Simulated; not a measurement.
Consider the cleavage of the B–Si bond: `OB[SiH]1C[SiH2]1` + CH₃OH → `COBO` + `C1[SiH2][SiH2]1`.

Isolated molecules relaxed with PBE0-D4/def2-TZVP; ΔE leaves out vibrations. CBS: MP2 limit from def2 TZ/QZ plus the TZ coupled-cluster correction, frozen cores. This one scheme is used for every species. DFT in def2-TZVPP. B3LYP here is the variant with VWN-RPA as its local correlation; programs differ in this. One conformer a species, not always the lowest.

```tsv
level	ΔE (kcal/mol)	difference from CCSD(T)/CBS
PBE-D4	-32.0	3.1
r2SCAN-D4	-35.1	0.0
B3LYP-D4	-35.8	-0.7
ωB97X-V	-35.9	-0.8
B2PLYP	-36.8	-1.7
PBE	-32.5	2.6
r2SCAN	-35.3	-0.2
PBE0	-34.1	1.0
HF/def2-TZVPP	-41.1	-6.0
MP2/def2-TZVPP	-36.2	-1.1
SCS-MP2/def2-TZVPP	-36.9	-1.8
CCSD/def2-TZVPP	-36.4	-1.3
HF/def2-QZVPP	-41.3	-6.2
SCS-MP2/def2-QZVPP	-36.7	-1.6
MP2/CBS(def2)	-35.8	-0.7
CCSD/CBS(def2)	-36.0	-0.9
CCSD(T)/CBS	-35.1	0
```

Largest T1 diagnostic among the species: 0.015.

From PBE to PBE0 (25 % exact exchange), in def2-TZVPP and without D4, ΔE moves by −1.5 kcal/mol. In def2-TZVPP, CCSD(T) changes the Hartree–Fock value by +5.6 kcal/mol (the triples alone add +0.8 kcal/mol) and MP2 changes it by +4.9 kcal/mol.

CCSD(T)/CBS has its own doubt, a few kJ/mol and more with outer-core shells, so smaller differences from it don't rank the levels.

Wall-clock times of runs on species here (6 to 12 atoms): PBE-D4/def2-TZVPP single point (4 runs), 1.4 to 2.3 s each on 2 to 4 threads; CCSD(T)/def2-QZVPP single point, 87 s on 2 threads. They ran on AMD EPYC 7B13 or Intel Xeon 6975P-C (where recorded). Some hosts were shared, and the program was a development build.
